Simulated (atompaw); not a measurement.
Logarithmic derivatives: Ir (Z = 77), PAW (atompaw)

Ir (Z = 77), PAW, made with atompaw 4.2.0.5 (LDA (PW92), scalar-relativistic). Core [Kr] 4d10 4f14, reference 5s2 5p6 5d7 6s2 6p0. Waves: 5s (bound): rc 1.75 bohr; 6s (bound): rc 2.10 bohr; 5p (bound): rc 2.05 bohr; 6p (bound, empty): rc 2.10 bohr; 5d (bound): rc 2.10 bohr; 5d channel at -0.24 Ry: rc 2.10 bohr. Local part: troulliermartins scheme with l = 3 at -0.5 Ry, radius 1.65 bohr. Core correction: smooth core density matched at 1.95 bohr. Augmentation charge: besselshape compensation charge, radius 2.00 bohr; PAW radius 2.10 bohr; waves and projectors: custom polynom2 7 10 vanderbiltortho.

The phase is arctan(r·u′/u) with u = r·R(r), unwrapped; energies in Ry, scanned from -9 to 5 Ry. A pole is an energy at which the radial function vanishes at the test radius. The pseudo phase is shifted by a multiple of π to meet the all-electron one at the reference energy, and phase errors are pseudo minus all-electron; the curves can meet again beyond the range given. Levels narrower than the energy grid can be missing from the lists of poles.

Question: For each channel, where are the poles, and over which energies does the pseudopotential scatter like the atom?

Answer:

| channel | radius (bohr) | reference energy (Ry) | poles, all-electron | poles, pseudo | unbroken range about the reference energy with phases within 0.05 rad | phase error 1 Ry above the reference energy (rad) |
| --- | --- | --- | --- | --- | --- | --- |
| s | 2.10 | -0.48 | -7.13, 4.83 | -7.13, 1.21 | below 0.4 | -0.065 |
| p | 2.10 | -0.10 | -3.75 | -3.75 | below 1.8 | -0.004 |
| d | 2.10 | -0.54 | 0.61 | 0.61 | below 3.8 | -0.000 |

Phases in the d channel:

```tsv
E (Ry)	all-electron	pseudo
-9.00	1.408	1.407
-8.76	1.405	1.405
-8.52	1.403	1.402
-8.28	1.400	1.400
-8.04	1.397	1.397
-7.80	1.395	1.394
-7.56	1.391	1.391
-7.32	1.388	1.388
-7.08	1.385	1.384
-6.84	1.381	1.381
-6.60	1.377	1.377
-6.36	1.373	1.373
-6.12	1.369	1.368
-5.88	1.364	1.363
-5.64	1.359	1.358
-5.40	1.353	1.353
-5.16	1.347	1.347
-4.92	1.340	1.340
-4.68	1.333	1.333
-4.44	1.325	1.325
-4.20	1.316	1.315
-3.96	1.306	1.305
-3.72	1.294	1.294
-3.48	1.281	1.280
-3.24	1.265	1.264
-3.00	1.246	1.246
-2.76	1.224	1.223
-2.52	1.195	1.195
-2.28	1.159	1.158
-2.04	1.109	1.109
-1.80	1.039	1.039
-1.56	0.930	0.930
-1.32	0.744	0.744
-1.08	0.389	0.389
-0.84	-0.227	-0.227
-0.60	-0.825	-0.825
-0.36	-1.160	-1.160
-0.12	-1.338	-1.338
0.12	-1.445	-1.445
0.36	-1.516	-1.516
0.60	-1.568	-1.568
0.84	-1.609	-1.609
1.08	-1.643	-1.643
1.32	-1.673	-1.673
1.56	-1.700	-1.700
1.80	-1.725	-1.727
2.04	-1.751	-1.753
2.28	-1.776	-1.780
2.52	-1.804	-1.808
2.76	-1.833	-1.840
3.00	-1.866	-1.877
3.24	-1.904	-1.920
3.48	-1.948	-1.974
3.72	-2.003	-2.044
3.96	-2.071	-2.138
4.20	-2.160	-2.274
4.44	-2.280	-2.481
4.68	-2.446	-2.798
4.92	-2.678	-3.229
```

Run time: the atompaw run behind this took 10 s on one thread (processor not recorded).
